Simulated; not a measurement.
Computed with an electronic-structure code on PBE0-D4/def2-TZVP structures; ΔE is electronic, products minus reactants. CCSD(T)/CBS is the MP2 limit (def2-TZVPP, def2-QZVPP) plus CCSD(T) − MP2 in def2-TZVPP, frozen cores. This one scheme is used for every species. Functionals use def2-TZVPP. B3LYP here is the variant with VWN-RPA as its local correlation; programs differ in this. Each species was taken in one conformer, which may not be the lowest.

Reaction (redistribution): `CC[BH][AlH][CH3]` + `CO[SiH2]S` → `CO[SiH2][AlH][CH3]` + `CCBS`

CCSD(T)/CBS gives -63.8 kJ/mol.

(1) Another level gave -68.9 kJ/mol. Which?
A. B3LYP-D4/def2-TZVPP
B. PBE/def2-TZVPP
C. SCS-MP2/def2-TZVPP
D. HF/def2-TZVPP

Largest T1 diagnostic among the species: 0.012.

Answers

(1) A. B3LYP-D4 -68.9, PBE -75.8, HF/def2-TZVPP -54.9, SCS-MP2/def2-TZVPP -62.7 kJ/mol.

In def2-TZVPP, CCSD(T) changes the Hartree–Fock value by −12.0 kJ/mol (the triples alone add −2.7 kJ/mol) and MP2 changes it by −10.0 kJ/mol. From PBE to PBE0 (25 % exact exchange), in def2-TZVPP and without D4, ΔE moves by +4.6 kJ/mol.

CCSD(T)/CBS has its own doubt, a few kJ/mol and more with outer-core shells, so smaller differences from it don't rank the levels.

Wall-clock times of runs on species here (10 to 15 atoms): PBE0-D4/def2-TZVPP single point (4 runs), 3.6 to 4.8 s each on 2 to 4 threads; CCSD(T)/def2-TZVPP single point (4 runs), 2 s to 19 min each on 2 to 4 threads, plus one NVIDIA H100 GPU for 2 of the runs. They ran on AMD EPYC 7R13 or Arm Neoverse V1 (where recorded). Some hosts and some GPUs were shared, and the program was a development build.
